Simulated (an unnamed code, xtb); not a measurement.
PBE against B3LYP (VWN5) for CH8OSi2 (SMILES CO[SiH2][SiH3]), multiplicity 1. Each level is taken at its own relaxed geometries (xtb for GFN2-xTB; the unnamed code for the rest; where no basis is named, def2-TZVP; DFT functionals carry a dispersion term only where D3 is named).

The structure compared is the lowest at B3LYP (VWN5) among those that both levels reach and that pass the checks made (modes over 15 cm⁻¹, clear bonding, no singlet with degenerate open orbitals and, where defined, T1 under 0.022 for singlets or 0.03 for open shells and <S²> within 0.1 of the pure value). Its geometry at B3LYP (VWN5):

```xyz
12

C      2.2844     0.0822     0.3655
O      0.8841     0.2992     0.4619
Si    -0.2334    -0.4092    -0.5277
Si    -2.3477     0.3507     0.1550
H      2.5340    -0.9739     0.5138
H      2.6696     0.4020    -0.6087
H      2.7723     0.6693     1.1442
H      0.0298    -0.0541    -1.9516
H     -0.1427    -1.8946    -0.4377
H     -2.4456     1.8262     0.0335
H     -3.3869    -0.2642    -0.7105
H     -2.6180    -0.0338     1.5623
```
Charge 0, spin multiplicity 1.

```tsv
quantity	GFN2-xTB	PBE	B3LYP (VWN5)	PBE − B3LYP (VWN5)
CO[SiH2][SiH3] (C1) above CO[SiH2][SiH3] (Cs) [another conformation, C–O–Si–Si torsions 68° against 180°] (kcal/mol)	1.0	0.3	0.6	-0.3
mean C–H bond (Å)	1.092	1.102	1.094	+0.009
mean O–C bond (Å)	1.392	1.427	1.420	+0.007
mean O–Si bond (Å)	1.627	1.667	1.652	+0.014
mean Si–H bond (Å)	1.470	1.500	1.487	+0.013
mean Si–Si bond (Å)	2.291	2.348	2.348	-0.001
highest mode (cm⁻¹)	2991	3034	3096	-61
harmonic zero-point energy (kcal/mol)	50.80	50.93	52.60	-1.67
```

Energy differences are electronic, without zero-point terms. The ab initio and DFT runs are restricted. Only some starts were tried; other isomers or loose complexes may lie lower. Modes are matched by rank, not by symmetry. 

B3LYP (VWN5) is itself an approximate functional, so these are differences between two approximations. Differences are taken before rounding.
Bonds are judged by distance (1.2 times the sum of covalent radii, 1.32 for bridging hydrogen, 1.5 where pieces are held stiffly; atoms across a flat four-ring of two O, N, S or halogen bridges, and doubly bridged s-block atoms, are not joined).
